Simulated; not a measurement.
All-electron atom: Mt in [Rn] 5f14 6d7 7s2 (a chosen configuration; the ground configuration is not known). All-electron calculation, Dirac Kohn-Sham, exchange-only PBE, spin-unpolarised, spherical densities, finite nucleus; open shells fill j = l - 1/2 first; Fermi nuclear charge, rms radius 6.02 fm (estimated from 0.836 A^(1/3) + 0.57 fm). Program: a radial shooting solver on a logarithmic mesh with Libxc functionals.

Normalised radial functions P(r) = r R(r) (large component), r in bohr:

| r | 6p1/2 | 6p3/2 |
|---|---|---|
| 0.00145 | 0.0482 | 0.0051 |
| 0.002013 | 0.0623 | 0.0090 |
| 0.002794 | 0.0810 | 0.0157 |
| 0.003879 | 0.1056 | 0.0270 |
| 0.005385 | 0.1371 | 0.0451 |
| 0.007475 | 0.1747 | 0.0729 |
| 0.01029 | 0.2131 | 0.1107 |
| 0.01429 | 0.2418 | 0.1577 |
| 0.01984 | 0.2354 | 0.1999 |
| 0.02754 | 0.1602 | 0.2071 |
| 0.03823 | -0.0060 | 0.1366 |
| 0.05307 | -0.2215 | -0.0331 |
| 0.07367 | -0.3322 | -0.2312 |
| 0.1023 | -0.1453 | -0.2625 |
| 0.142 | 0.2802 | 0.0186 |
| 0.1955 | 0.4399 | 0.3587 |
| 0.2714 | -0.0568 | 0.2341 |
| 0.3767 | -0.6308 | -0.3557 |
| 0.523 | -0.2683 | -0.5090 |
| 0.726 | 0.7342 | 0.2024 |
| 1.008 | 1.1627 | 0.9371 |
| 1.399 | 0.7884 | 0.9585 |
| 1.942 | 0.2889 | 0.5238 |
| 2.696 | 0.0563 | 0.1660 |
| 3.713 | 0.0055 | 0.0302 |
| 5.154 | 0.0002 | 0.0025 |
| 7.155 | 0.0000 | 0.0001 |
| 9.932 | 0.0000 | 0.0000 |
| 13.79 | 0.0000 | 0.0000 |

6p1/2: eigenvalue -75.696 eV, 4 radial nodes at r = 0.0379, 0.115, 0.264, 0.573 bohr, <r> = 1.08 bohr, 90 % of the charge inside 1.54 bohr. 6p3/2: eigenvalue -42.351 eV, 4 radial nodes at r = 0.0503, 0.140, 0.312, 0.675 bohr, <r> = 1.33 bohr, 90 % of the charge inside 1.91 bohr.

Timing: the calculation behind this took 0.2 s (wall time) on one thread (processor not recorded).
